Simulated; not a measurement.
Ideal-gas functions of CH3AlClFO, SMILES `O[CH2][Al]([F])[Cl]` at 400 K and 1 bar, from a frequency run at PBE0-D4/def2-TZVP.

Molar mass 112.47 g/mol, point group C1 (symmetry number 1), electronic degeneracy 1, moments of inertia 155.761, 214.26, 363.908 u Å². Harmonic wavenumbers (cm⁻¹, unscaled): 57, 84, 189, 193, 251, 311, 464, 660, 671, 872, 1057, 1156, 1254, 1372, 1461, 2989, 3078, 3860.

Use S(trans) = R[1.5 ln M + 2.5 ln T − 1.1517]; rotational temperatures θ = 24.2544 K / I; S(rot) = R[ln(√π/σ · √(T³/θAθBθC)) + 1.5]; for each mode x = 1.438777 ν̃/T, S = R[x/(eˣ − 1) − ln(1 − e⁻ˣ)] and H = RT x/(eˣ − 1); 1 cm⁻¹ = 0.0119627 kJ/mol; R = 8.31446 J/(mol·K).

Q: By hand: the entropy, in J/(mol·K).

A: Translation 173.9. Rotation: θ = 0.1557, 0.1132, 0.0666 K, giving 120.0. Vibration, mode by mode: 21.50, 18.30, 11.68, 11.51, 9.44, 7.80, 4.96, 2.84, 2.75, 1.55, 0.91, 0.68, 0.51, 0.36, 0.27, 0.00, 0.00, 0.00, in all 95.1. Electronic 0.0. Sum 389.0 J/(mol·K).

Q: By hand: H − E and G − E in kJ/mol, counted from the electronic energy.

A: Zero-point energy ½ × 19979 × 0.0119627 = 119.5; thermal vibration 18.6; translation, rotation and pV give 4 RT = 13.3. H − E = 151.4 kJ/mol, and G − E = 151.4 − 400 × 389.0/1000 = -4.2 kJ/mol.

Vibration gives 24 % of the entropy, 39.8 J/(mol·K) of it from the modes under 150 cm⁻¹: soft modes count most, and the harmonic formula is weakest for them. The sum counts one conformer and one mirror image; others add a mixing term.

Wall-clock times of runs on this molecule (8 atoms): PBE0-D4/def2-TZVP relaxation, 80 s; PBE0-D4/def2-TZVP vibrational analysis, 2.9 min. They ran on 2 threads of Arm Neoverse V1. The hosts were shared, and the program was a development build.
